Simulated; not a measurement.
The same path of ClH3Sn (5 atoms, charge 0, multiplicity 1) was run 3 times with different band settings. Lost on the way: Sn1–H3. Made: Cl2–H3.

Method: RKS PBE-D4/def2-SVP.

Relaxed end points:

```xyz
5
Properties=species:S:1:pos:R:3
Sn -0.126 -0.076 0.110
Cl 1.503 0.906 -1.316
H -0.808 -1.392 -0.768
H -1.282 1.156 0.450
H 0.713 -0.594 1.524
```

```xyz
5
Properties=species:S:1:pos:R:3
Sn -0.785 -0.300 0.984
Cl 0.762 -0.061 -1.507
H 0.205 -1.059 -2.128
H -0.983 1.485 0.847
H 0.801 -0.065 1.804
```

Common settings: spring 5.0 eV/Å²; optimiser quadratic models (default); force threshold 0.05 eV/Å; iteration limit 60; end points relaxed.

| run | movable images | climbing image | start path |
| --- | --- | --- | --- |
| 1 | 5 | yes | through a guess of the saddle point |
| 2 | 4 | no | through a guess of the saddle point |
| 3 | 5 | yes | straight line |

**Question.** What does each run give, and how far can it be trusted?

**Answer.** Run 1: converged after 7 iterations, highest image 1.667 eV above the first end. A vibrational analysis at the climbing image gives one clearly imaginary mode, 799i cm⁻¹: a first-order saddle point.
Run 2: converged after 5 iterations, highest image 1.518 eV above the first end. No image climbed, so the highest image needn't sit at the top of the path.
Run 3: converged after 6 iterations, highest image 1.667 eV above the first end. Another band between the same ends (5 images) ends at a top of the same energy, where a vibrational analysis finds 1 clearly imaginary mode.
The orbitals stay closed-shell, which can raise the energy where a bond breaks towards radicals; this wasn't checked here.

Wall-clock times: PBE-D4/def2-SVP relaxation (2 runs, 5 atoms), 6.1 to 11 s each; PBE-D4/def2-SVP vibrational analysis, 23 s; PBE-D4/def2-SVP path search (3 runs, 5 atoms), 29 to 46 s each. They ran on one thread (processor not recorded). Launch command: `dft run input.yaml --threads 1 --pin off --max-ram 2048MiB --backend cpu --events-out ev --progress --plain --runs-dir out`. The times give a sense of scale, and aren't a controlled comparison. The program was a development build.
